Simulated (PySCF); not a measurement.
The multiplicity was assumed; other spin states weren't computed. def2 core potentials replace the inner electrons of W.

Cartesian coordinates (Å):
```xyz
25

W      0.0024    -0.0011     0.2170
C      1.8453     0.0379     1.2951
H      1.5137    -0.0911     2.3530
H      2.5942    -0.7440     1.0652
H      2.3315     1.0329     1.2113
C     -0.9399     1.5581     1.3311
H     -0.6396     2.6010     1.1142
H     -2.0457     1.4831     1.2589
H     -0.6503     1.3186     2.3820
C     -0.8643    -1.6142     1.3156
H     -1.9202    -1.8717     1.1070
H     -0.2478    -2.5332     1.2214
H     -0.7892    -1.2605     2.3715
C      1.5379    -0.0725    -1.3591
H      2.0296    -1.0615    -1.2190
H      1.1907     0.0025    -2.4051
H      2.2989     0.7152    -1.1742
C     -0.7217     1.3894    -1.3287
H     -0.1090     2.3071    -1.1812
H     -0.6255     1.0678    -2.3813
H     -1.7821     1.6521    -1.1273
C     -0.8581    -1.2984    -1.3397
H     -1.9575    -1.2296    -1.1778
H     -0.6407    -1.0371    -2.3910
H     -0.5527    -2.3510    -1.1590
```
Charge 0, spin multiplicity 1.

**Question.** Estimate the HOMO–LUMO gap, dipole moment and charge on the central atom (Mulliken) that PySCF with TPSSh-D3(BJ)/def2-TZVP // PBE-D3(BJ)/def2-SVP returns for this input.

**Answer.** 
* **HOMO–LUMO gap**: 3.94 eV
* **dipole moment**: 1.58 D
* **charge on the central atom (Mulliken)**: 0.82 e
